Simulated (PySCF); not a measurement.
## Spectroscopy problems

One averaged value for each set of equivalent atoms, one computed conformer, no solvent, no relativistic terms. GFN2-xTB geometry; σ from GIAO-PBE0/pcSseg-1; PySCF.

Scale: TMS for ¹H (σ = 31.72 ppm), ¹³C (σ = 186.93 ppm) (reference shieldings calculated alike). Splittings of carbon signals by F and P are missing where no couplings were computed. Where no couplings were computed, multiplicities follow the n + 1 count of equivalent neighbours, and m marks all less simple cases (inequivalent or close neighbours, rings, F or P nearby). Shifts are as computed. Against solution values, carbons near 30 ppm lie about +3 ppm off and those near 130 ppm about +5 ppm. Of 1211 compounds with measured shifts, 218 miss one by over three times the rms of a fit or turn the order of signals round; such compounds aren't used in these exercises.

(1) C4H7FN2Si. ¹H NMR (500 MHz, computed): δ 6.85 (m, 1H), 6.81 (m, 1H), 5.14 (q, 2H), 0.61 (t, 3H). ¹³C{¹H} NMR (computed): δ 161.9 (C), 134.2 (CH), 114.2 (CH), -3.3 (CH3). Give a structure.

(2) C7H11N2P. ¹H NMR (400 MHz, computed): δ 10.30 (m, 1H), 8.95 (m, 1H), 2.94 (s, 6H), 2.44 (s, 3H). ¹³C{¹H} NMR (computed): δ 200.9 (C), 186.9 (CH), 157.1 (CH), 127.3 (C), 45.8 (CH3), 21.5 (CH3). Identify the compound.

Results:

(1) `C[SiH2]n1cncc1F`. The formula gives 3 degrees of unsaturation (1 ring in the answer). 4 carbon signals for 4 carbons: no two carbons are equivalent. Carbon types of the structure: 1 × C, 2 × CH, 1 × CH3, leaving 2 H on heteroatoms. δC 161.9: aromatic carbon bearing fluorine; the electronegative substituent deshields the carbon that carries it. δC 134.2: aromatic CH between two ring heteroatoms. δC 114.2: aromatic CH next to a ring nitrogen. δH 6.85: hydrogen on an aromatic CH next to a ring nitrogen; ring-current deshielding.

The data come from this structure; uniqueness wasn't tested.

(2) SMILES Cc1cncpc1N(C)C. 6 carbon signals for 7 carbons: some carbons are equivalent by symmetry or fast rotation. Carbon types of the structure: 2 × C, 2 × CH, 3 × CH3, which accounts for all hydrogens. δC 200.9: aromatic carbon bearing nitrogen; an ipso carbon deshielded by its heteroatom. δC 186.9, 157.1: aromatic CH next to a ring nitrogen; the adjacent pyridine-type nitrogen withdraws density from it. δC 127.3: substituted aromatic carbon. δH 10.30, 8.95: hydrogen on an aromatic CH next to a ring nitrogen; ring current plus the neighbouring ring nitrogen.

The shifts were computed for this structure.

Cost: of two timed runs behind this (PBE0/pcSseg-1 NMR shielding; inputs of 15 to 21 atoms), the shorter took 38 s of wall time and the longer 3.3 min, on one thread of Intel Xeon at 2.7 GHz (where recorded). Some hosts were shared, so the times are rough.
